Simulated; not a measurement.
Ir2+, 75 electrons, occupied as [Xe] 4f14 5d7.

All-electron calculation, scalar-relativistic Kohn-Sham, r2SCAN, spin-polarised, spherical densities, finite nucleus; open shells are filled with parallel spins first (spin-orbit coupling, left out, can overturn this in heavy ions); meta-GGA in the generalised Kohn-Sham scheme; Fermi nuclear charge, rms radius 5.4032 fm. Program: a radial shooting solver on a logarithmic mesh with Libxc functionals.

Energy parts (eV):
total: -485047.14
kinetic: 539057.87
electron-nucleus: -1202140.54
Hartree: 187457.11
exchange-correlation: -9421.57

Orbitals (lengths in bohr, moments of r in powers of bohr; r(max) is where P^2 peaks):
| orbital | occ. | eigenvalue (eV) | <r^4> | r(max) | <r> |
|---|---|---|---|---|---|
| 1s down | 1 | -76216.23 | 4.817e-07 | 0.01082 | 0.01744 |
| 1s up | 1 | -76216.22 | 4.817e-07 | 0.01082 | 0.01744 |
| 2s up | 1 | -13374.98 | 0.00007129 | 0.06228 | 0.07360 |
| 2s down | 1 | -13374.69 | 0.00007129 | 0.06228 | 0.07360 |
| 2p up | 3 | -11620.67 | 0.00005710 | 0.05138 | 0.06624 |
| 2p down | 3 | -11620.45 | 0.00005710 | 0.05138 | 0.06624 |
| 3s up | 1 | -3152.304 | 0.002585 | 0.1755 | 0.1903 |
| 3s down | 1 | -3152.273 | 0.002585 | 0.1755 | 0.1903 |
| 3p up | 3 | -2636.989 | 0.002820 | 0.1744 | 0.1912 |
| 3p down | 3 | -2636.934 | 0.002820 | 0.1744 | 0.1912 |
| 3d up | 5 | -2068.329 | 0.002178 | 0.1422 | 0.1733 |
| 3d down | 5 | -2068.159 | 0.002178 | 0.1423 | 0.1733 |
| 4s up | 1 | -692.5371 | 0.05906 | 0.3973 | 0.4233 |
| 4s down | 1 | -692.3054 | 0.05909 | 0.3973 | 0.4234 |
| 4p up | 3 | -522.7694 | 0.07874 | 0.4173 | 0.4502 |
| 4p down | 3 | -522.5695 | 0.07873 | 0.4173 | 0.4502 |
| 4d up | 5 | -313.1109 | 0.1120 | 0.4263 | 0.4783 |
| 4d down | 5 | -312.8707 | 0.1117 | 0.4264 | 0.4783 |
| 5s up | 1 | -118.3970 | 1.733 | 0.8935 | 0.9846 |
| 5s down | 1 | -116.6621 | 1.688 | 0.8907 | 0.9790 |
| 4f up | 7 | -80.5831 | 0.2696 | 0.3962 | 0.5361 |
| 4f down | 7 | -80.1973 | 0.2617 | 0.3962 | 0.5341 |
| 5p up | 3 | -74.8446 | 3.259 | 1.006 | 1.138 |
| 5p down | 3 | -72.5996 | 3.170 | 1.001 | 1.130 |
| 5d up | 5 | -25.5926 | 15.64 | 1.292 | 1.603 |
| 5d down | 2 | -22.9648 | 17.42 | 1.281 | 1.625 |
| 6s up | 0 | -21.6984 | 74.08 | 2.231 | 2.511 |
| 6s down | 0 | -19.9563 | 87.23 | 2.297 | 2.610 |
| 6p up | 0 | -13.6764 | 201.1 | 2.817 | 3.205 |
| 6p down | 0 | -12.8375 | 236.2 | 2.923 | 3.340 |

The highest occupied level is 5d down at -22.965 eV. Spin moment in Bohr magnetons: 3.

The calculation behind this needed 0.28 s of wall time on one thread (processor not recorded).
